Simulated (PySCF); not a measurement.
Bonding in `C[NH][GeH2][C](C)(C)C`

Compound: C₅H₁₅GeN.
Atom-mapped SMILES: `[CH3:1][NH:2][GeH2:3][C:4]([CH3:5])([CH3:6])[CH3:7]` (hydrogens: H8, H9, H10 on C1; H11 on N2; H12, H13 on Ge3; H14, H15, H16 on C5; H17, H18, H19 on C6; H20, H21, H22 on C7)

Structure used (PBE0-D3(BJ)/def2-SVP), in Å, numbered top down from 1:
```xyz
22
C5H15GeN angstrom
C      3.190    1.115   -0.300
N      1.782    0.887   -0.527
Ge     0.879   -0.445    0.367
C     -1.056   -0.110    0.142
C     -1.833   -1.189    0.893
C     -1.374    1.275    0.704
C     -1.392   -0.164   -1.349
H      3.394    1.144    0.783
H      3.868    0.353   -0.736
H      3.497    2.095   -0.702
H      1.540    0.951   -1.511
H      1.318   -0.322    1.843
H      1.218   -1.877   -0.141
H     -1.615   -2.198    0.506
H     -2.921   -1.024    0.788
H     -1.604   -1.184    1.971
H     -2.440    1.520    0.549
H     -0.766    2.052    0.217
H     -1.175    1.328    1.787
H     -2.473    0.003   -1.506
H     -0.862    0.617   -1.919
H     -1.143   -1.141   -1.794
```

Bond orders from the PBE0/pcSseg-1 density (PySCF). Isolated species at its PBE0-D3(BJ)/def2-SVP geometry (one conformer only). The calculation is non-relativistic, for germanium too.

How far do the computed orders between heavy atoms stray from the drawn ones?

The largest departure is 0.138, at Ge3–C4 (drawn single, 0.862) and N2–Ge3 (drawn single, 0.863). Drawn single, order below 0.88: N2–Ge3 (0.863) and Ge3–C4 (0.862).

Give the Mayer order of every bond, beside its length.

```
   bond  drawn as  length (Å)  Mayer order
  C1–N2    single       1.444        0.988
 N2–Ge3    single       1.840        0.863
 Ge3–C4    single       1.977        0.862
  C4–C5    single       1.527        1.000
  C4–C6    single       1.528        0.997
  C4–C7    single       1.529        0.997
  C1–H8    single       1.102        0.967
  C1–H9    single       1.110        0.959
 C1–H10    single       1.104        0.969
 N2–H11    single       1.016        0.920
Ge3–H12    single       1.544        0.944
Ge3–H13    single       1.557        0.905
 C5–H14    single       1.102        0.963
 C5–H15    single       1.105        0.959
 C5–H16    single       1.102        0.964
 C6–H17    single       1.105        0.959
 C6–H18    single       1.101        0.957
 C6–H19    single       1.102        0.964
 C7–H20    single       1.105        0.960
 C7–H21    single       1.102        0.961
 C7–H22    single       1.102        0.962
```

Sum the orders of all bonds at each heavy atom with more than one neighbour and set the sums beside the valence in the SMILES.

C1 3.883 (drawn 4), N2 2.771 (drawn 3), Ge3 3.574 (drawn 4), C4 3.856 (drawn 4), C5 3.886 (drawn 4), C6 3.877 (drawn 4), C7 3.880 (drawn 4). Orders between atoms that aren't bonded are not in these sums.

The Mayer order sums products of elements of PS (density times overlap matrix) between the two atoms' basis functions, so it depends on the basis set.

Cost: the PBE0/pcSseg-1 NMR shielding run behind this (22 atoms in its input) needed 54 s (wall time) on one thread of Arm Neoverse V1, with a peak memory of 0.98 GiB. The host was shared with other jobs.
